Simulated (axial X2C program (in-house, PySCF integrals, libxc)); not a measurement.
# LvH⁺: from the spin-free to the two-component result

Calculated with an axial X2C code built on PySCF integrals. Spin-free means the one-electron spin-free X2C Hamiltonian; two-component (2c) means X2C with spin–orbit coupling and atomic mean-field two-electron Coulomb and Gaunt terms, so the difference of the two also holds small scalar two-electron terms. Basis: Lv dyall-cv3z [14s16p11d8f1g], H dyall-v3z [6s2p1d] (cores contracted in-house); Gaussian nuclei, density fitting, unrestricted open shells. Masses: Lv 293 u (mass number), H 1.008 u.

Spin-free state: M_S = 1, Λ = 0 (beyond evenly filled blocks: π+α, π-α); fragments Lv+ + H.

```csv
level,Re (Å),ωe (cm⁻¹),De (eV),μ (D)
PBE0,1.852,1874.4,2.259,-0.25
TPSS,1.867,1835.2,2.500,-0.34
```

Dipoles are positive if H is the positive end and refer to the centre of mass.

Two-component determinant lowest at the distance of the search:

Ω = 0 (closed shell); fragments Lv+ + H.

```tsv
level	Re (Å)	ωe (cm⁻¹)	De (eV)	μ (D)
PBE0	1.981	1531.7	1.652	-1.58
TPSS	2.000	1496.9	1.930	-1.65
```

(1) From the two tables, how do the constants change at the PBE0 level (2c against spin-free)?

The state is one determinant whose occupation by symmetry is held fixed; it was picked as the lowest of a PBE0 search that is not exhaustive. The closed shell is kept restricted, so the energy runs too high when the bond is stretched far. De is counted from the lowest determinant-based energies of the atoms at the same level, without counterpoise correction. Other states lie close and PBE0, whose exact exchange favours high spin, may order them wrongly; the determinant shown need not be the ground state. The nearest other spin-free determinant of the search, M_S = 0, Λ = 2, lies 0.89 eV up at the distance of the search. Without a current term, density functionals place determinants with orbital angular momentum somewhat too high. The 2c closed shell (π1/2)² is the Ω = 0⁺ component of the spin-free π² triplet, mixed with the ¹Σ⁺ state; no single spin-free determinant represents it.

Answers

(1) At the PBE0 level Re increases by 0.129 Å and ωe falls by 342.7 cm⁻¹; De changes by -0.607 eV.

Timing: 4 timed runs behind this (inputs of 2 atoms) took 7.9 to 11 s of wall time each, on one thread of Arm Neoverse N1. The hosts were shared with other jobs.
